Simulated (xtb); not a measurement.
xtb input (GFN2-xTB):

```bash
xtb mol.xyz --gfn 2 --sp --chrg 0 --uhf 2
```
mol.xyz:
```
2

Al    -0.00000000    -0.00000000    -0.62737388
N      0.00000000     0.00000000     1.16512291
```

Output:

```
           -------------------------------------------------
          |                Calculation Setup                |
           -------------------------------------------------

           -------------------------------------------------
          |                 G F N 2 - x T B                 |
           -------------------------------------------------

        Reference                      10.1021/acs.jctc.8b01176
      * Hamiltonian:
        H0-scaling (s, p, d)           1.850000    2.230000    2.230000
        zeta-weighting                 0.500000
      * Dispersion:
        s8                             2.700000
        a1                             0.520000
        a2                             5.000000
        s9                             5.000000
      * Repulsion:
        kExp                           1.500000    1.000000
        rExp                           1.000000
      * Coulomb:
        alpha                          2.000000
        third order                    shell-resolved
        anisotropic                    true
        a3                             3.000000
        a5                             4.000000
        cn-shift                       1.200000
        cn-exp                         4.000000
        max-rad                        5.000000

          ...................................................
          :                      SETUP                      :
          :.................................................:
          :  # basis functions                  14          :
          :  # atomic orbitals                  13          :
          :  # shells                            5          :
          :  # electrons                         8          :
          :  max. iterations                   250          :
          :  Hamiltonian                  GFN2-xTB          :
          :  restarted?                      false          :
          :  GBSA solvation                  false          :
          :  PC potential                    false          :
          :  electronic temp.          300.0000000     K    :
          :  accuracy                    1.0000000          :
          :  -> integral cutoff          0.2500000E+02      :
          :  -> integral neglect         0.1000000E-07      :
          :  -> SCF convergence          0.1000000E-05 Eh   :
          :  -> wf. convergence          0.1000000E-03 e    :
          :  Broyden damping             0.4000000          :
          :  net charge                          0          :
          :  unpaired electrons                  2          :
          ...................................................

 iter      E             dE          RMSdq      gap      omega  full diag
   1     -3.7024137 -0.370241E+01  0.421E+01    2.18       0.0  T
   2     -3.6930684  0.934530E-02  0.207E+01    3.29       1.0  T
   3     -3.3835601  0.309508E+00  0.353E+01    1.15       1.0  T
   4     -3.8064879 -0.422928E+00  0.332E+00    3.00       1.0  T
   5     -3.8124712 -0.598331E-02  0.118E+00    3.04       1.0  T
   6     -3.8128399 -0.368685E-03  0.392E-01    2.95       1.0  T
   7     -3.8127602  0.797424E-04  0.506E-01    2.93       1.0  T
   8     -3.8128772 -0.117055E-03  0.200E-01    2.94       1.0  T
   9     -3.8128961 -0.188657E-04  0.158E-02    2.94       4.5  T
  10     -3.8128961 -0.383872E-07  0.101E-02    2.94       7.0  T
  11     -3.8128962 -0.503486E-07  0.213E-03    2.94      33.1  T
  12     -3.8128962 -0.173665E-08  0.496E-04    2.94     142.6  T
  13     -3.8128962 -0.991323E-10  0.125E-04    2.94     565.6  T

   *** convergence criteria satisfied after 13 iterations ***

         #    Occupation            Energy/Eh            Energy/eV
      -------------------------------------------------------------
         1        2.0000           -0.5279926             -14.3674
         2        2.0000           -0.4096832             -11.1480
         3        1.5000           -0.3745457             -10.1919
         4        1.5000           -0.3745457             -10.1919
         5        1.0000           -0.3536881              -9.6243 (HOMO)
         6                         -0.2457274              -6.6866 (LUMO)
         7                         -0.2457274              -6.6866
         8                         -0.1933268              -5.2607
         9                         -0.1401599              -3.8139
        10                         -0.1401599              -3.8139
       ...                                ...                  ...
        13                          0.4595691              12.5055
      -------------------------------------------------------------
                  HL-Gap            0.1079607 Eh            2.9378 eV
             Fermi-level           -0.3371267 Eh           -9.1737 eV

 transition dipole moment (au) for excitation:           4           5
     X       Y       Z
  -0.1008  -0.0205   0.0000  total (au/Debye):    0.103   0.261
 dE (eV)             :    0.568
 oscillator strength :  0.20801E-03

 SCC (total)                   0 d,  0 h,  0 min,  0.002 sec
 SCC setup                      ...        0 min,  0.000 sec (  3.584%)
 Dispersion                     ...        0 min,  0.000 sec (  1.399%)
 classical contributions        ...        0 min,  0.000 sec (  0.771%)
 integral evaluation            ...        0 min,  0.000 sec ( 10.411%)
 iterations                     ...        0 min,  0.001 sec ( 51.040%)
 molecular gradient             ...        0 min,  0.000 sec ( 17.638%)
 printout                       ...        0 min,  0.000 sec ( 14.752%)

         :::::::::::::::::::::::::::::::::::::::::::::::::::::
         ::                     SUMMARY                     ::
         :::::::::::::::::::::::::::::::::::::::::::::::::::::
         :: total energy              -3.798659964667 Eh    ::
         :: gradient norm              0.058107223175 Eh/a0 ::
         :: HOMO-LUMO gap              2.937760369170 eV    ::
         ::.................................................::
         :: SCC energy                -3.812896179209 Eh    ::
         :: -> isotropic ES            0.018664899106 Eh    ::
         :: -> anisotropic ES          0.007513270736 Eh    ::
         :: -> anisotropic XC         -0.004568098241 Eh    ::
         :: -> dispersion             -0.000619417409 Eh    ::
         :: repulsion energy           0.014236214542 Eh    ::
         :: add. restraining           0.000000000000 Eh    ::
         :: total charge              -0.000000000292 e     ::
         :::::::::::::::::::::::::::::::::::::::::::::::::::::

           -------------------------------------------------
          |                Property Printout                |
           -------------------------------------------------

    * Orbital Energies and Occupations

         #    Occupation            Energy/Eh            Energy/eV
      -------------------------------------------------------------
         1        2.0000           -0.5279926             -14.3674
         2        2.0000           -0.4096832             -11.1480
         3        1.5000           -0.3745457             -10.1919
         4        1.5000           -0.3745457             -10.1919
         5        1.0000           -0.3536881              -9.6243 (HOMO)
         6                         -0.2457274              -6.6866 (LUMO)
         7                         -0.2457274              -6.6866
         8                         -0.1933268              -5.2607
         9                         -0.1401599              -3.8139
        10                         -0.1401599              -3.8139
        11                         -0.0382019              -1.0395
        12                         -0.0382018              -1.0395
Note: The following floating-point exceptions are signalling: IEEE_DENORMAL
normal termination of xtb
        13                          0.4595691              12.5055
      -------------------------------------------------------------
                  HL-Gap            0.1079607 Eh            2.9378 eV
             Fermi-level           -0.3371267 Eh           -9.1737 eV

     #   Z          covCN         q      C6AA      α(0)
     1  13 Al       0.784     0.333   365.326    49.838
     2   7 N        0.784    -0.333    29.361     7.908

 Mol. C6AA /au·bohr⁶  :        570.761058
 Mol. C8AA /au·bohr⁸  :      43757.100551
 Mol. α(0) /au        :         57.745817

Wiberg/Mayer (AO) data.
largest (>0.10) Wiberg bond orders for each atom

 ---------------------------------------------------------------------------
     #   Z sym  total        # sym  WBO       # sym  WBO       # sym  WBO
 ---------------------------------------------------------------------------
     1  13 Al   1.906 --     2 N    1.906
     2   7 N    1.906 --     1 Al   1.906
 ---------------------------------------------------------------------------

Topologies differ in total number of bonds
Writing topology from bond orders to xtbtopo.mol

molecular dipole:
                 x           y           z       tot (Debye)
 q only:        0.000       0.000      -1.129
   full:        0.000       0.000      -1.464       3.721
molecular quadrupole (traceless):
                xx          xy          yy          xz          yz          zz
 q only:        0.574       0.000       0.574       0.000       0.000      -1.148
  q+dip:       -0.055       0.000      -0.055      -0.000      -0.000       0.110
   full:        2.628       0.000       2.628       0.000      -0.000      -5.255

           -------------------------------------------------
          | TOTAL ENERGY               -3.798659964667 Eh   |
          | GRADIENT NORM               0.058107223175 Eh/α |
          | HOMO-LUMO GAP               2.937760369170 eV   |
           -------------------------------------------------

------------------------------------------------------------------------
------------------------------------------------------------------------
 total:
 SCF:
```
